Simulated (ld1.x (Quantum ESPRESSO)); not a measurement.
# Logarithmic derivatives: Hf (Z = 72), PAW

| Item | Value |
| --- | --- |
| Element | hafnium (Hf) |
| Generator | ld1.x (Quantum ESPRESSO) 7.5 |
| Type | PAW |
| Functional | LDA (PZ) |
| Relativity | scalar-relativistic |
| Frozen core | [Xe] |
| Valence charge | 18 |
| Reference configuration | 4f14 5d2 6s1.75 6p0.25 |
| Partial waves | 6s (bound): rcut 2.90, rcutus 3.15 bohr; 6s channel at 0.15 Ry: rcut 2.90, rcutus 3.15 bohr; 6p (bound): rcut 3.45, rcutus 4.20 bohr; 6p channel at 2.65 Ry: rcut 3.45, rcutus 4.20 bohr; 5d (bound): rcut 2.20, rcutus 2.45 bohr; 5d channel at 2.4 Ry: rcut 2.20, rcutus 2.45 bohr; 4f (bound): rcut 1.10, rcutus 1.20 bohr; 4f channel at 0.15 Ry: rcut 1.10, rcutus 1.20 bohr |
| Local potential | all-electron potential smoothed inside 1.15 bohr (lloc = -1) |
| Core correction | Bessel-smoothed model core inside 0.65 bohr |
| Augmentation charge | BESSEL, radius 0.75 bohr |

The phase is arctan(r·u′/u) with u = r·R(r), unwrapped; energies in Ry, scanned from -3 to 5 Ry. A pole is an energy at which the radial function vanishes at the test radius. The pseudo phase is shifted by a multiple of π to meet the all-electron one at the reference energy, and phase errors are pseudo minus all-electron; the curves can meet again beyond the range given. Levels narrower than the energy grid can be missing from the lists of poles.

Problem. For each channel, where are the poles, and over which energies does the pseudopotential scatter like the atom?

Solution.

| channel | radius (bohr) | reference energy (Ry) | poles, all-electron | poles, pseudo | unbroken range about the reference energy with phases within 0.05 rad | phase error 1 Ry above the reference energy (rad) |
| --- | --- | --- | --- | --- | --- | --- |
| s | 4.56 | -0.41 | -0.16, 2.33 | -0.16, 2.35 | below 3.7 | +0.001 |
| p | 4.56 | -0.12 | -2.65, 0.45, 3.14 | 0.44, 3.13 | -2.6 to 1.4 | -0.005 |
| d | 4.56 | -0.23 | -0.16, 1.60, 4.61 | -0.16, 1.59, 4.42 | below 0.5 | -0.031 |
| f | 4.56 | -1.28 | -1.28, 1.37, 3.58 | -1.28, 1.37, 3.58 | the whole range | +0.000 |

The ghost test of this file was not conclusive. Its overlap operator is not positive definite in a basis up to 400 Ry (lowest eigenvalue s -0.40, p -0.29, d -0.69), so the file is unfit for use: the generalised eigenproblem breaks down once the basis is large enough, and its test numbers describe a broken file.

Phases in the d channel:

| E (Ry) | all-electron | pseudo |
| --- | --- | --- |
| -3.00 | 1.443 | 1.443 |
| -2.76 | 1.438 | 1.438 |
| -2.52 | 1.431 | 1.432 |
| -2.28 | 1.424 | 1.423 |
| -2.04 | 1.415 | 1.415 |
| -1.80 | 1.405 | 1.405 |
| -1.56 | 1.392 | 1.392 |
| -1.32 | 1.376 | 1.375 |
| -1.08 | 1.353 | 1.352 |
| -0.84 | 1.318 | 1.318 |
| -0.60 | 1.252 | 1.251 |
| -0.36 | 0.956 | 0.953 |
| -0.12 | -1.655 | -1.656 |
| 0.12 | -1.885 | -1.889 |
| 0.36 | -2.169 | -2.185 |
| 0.60 | -3.196 | -3.263 |
| 0.84 | -4.256 | -4.276 |
| 1.08 | -4.526 | -4.532 |
| 1.32 | -4.636 | -4.640 |
| 1.56 | -4.703 | -4.705 |
| 1.80 | -4.755 | -4.756 |
| 2.04 | -4.806 | -4.806 |
| 2.28 | -4.870 | -4.870 |
| 2.52 | -4.979 | -4.979 |
| 2.76 | -5.280 | -5.289 |
| 3.00 | -6.669 | -6.741 |
| 3.24 | -7.476 | -7.503 |
| 3.48 | -7.659 | -7.675 |
| 3.72 | -7.737 | -7.751 |
| 3.96 | -7.782 | -7.796 |
| 4.20 | -7.814 | -7.829 |
| 4.44 | -7.838 | -7.856 |
| 4.68 | -7.860 | -7.883 |
| 4.92 | -7.880 | -7.912 |

Cost: the calculation behind this took 3.2 s (wall time) on one thread (processor not recorded).
